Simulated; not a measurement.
Worked example: C3H7FSi + C3H3F3 → C3H8Si + C3H2F4

Species: C3H7FSi `C=CC[SiH2]F`, singlet; C3H3F3 (3,3,3-trifluoropropene) `C=CC(F)(F)F`, singlet; C3H8Si (prop-2-enylsilane) `C=CC[SiH3]`, singlet; C3H2F4 (2,3,3,3-tetrafluoropropene) `C=C(F)C(F)(F)F`, singlet. The partners trade F for H: Si–F and C–H bonds give way to Si–H and C–F.

Shapes, held fixed at every level: PBE0-D4/def2-TZVP. Flexible molecules stand in one conformer, not always the lowest. Programs: an electronic-structure code. Electronic energies: no zero-point or thermal term.

At CCSD(T)/CBS estimate; 1 Eh = 2625.50 kJ/mol:

| species | energy (Eh) |
| --- | --- |
| C3H7FSi | -507.288449 |
| C3H3F3 | -415.320464 |
| C3H8Si | -408.021787 |
| C3H2F4 | -514.497785 |

Work out ΔE of the reaction at this level.


1. Products less reactants: (-408.021787) + (-514.497785) − [(-507.288449) + (-415.320464)] = 0.089341 Eh = +234.6 kJ/mol.

Other levels give +207.5 (PBE-D4/def2-TZVPP) to +239.6 kJ/mol (MP2/def2-TZVPP). No measured value is set beside it here. The CBS estimate extrapolates MP2 from def2-TZVPP and def2-QZVPP and adds CCSD(T) − MP2 in the triple-zeta set, cores frozen.

Cost: 23 of the runs behind this (inputs of 9 to 12 atoms) took 1.9 s to 3.3 min of wall time each (median 6.5 s), on 2 to 4 threads of AMD EPYC 7R13 or Arm Neoverse V1 (where recorded), plus one NVIDIA H100 GPU for 2 of the runs. Some hosts and some GPUs were shared with other jobs. The program was a development build.
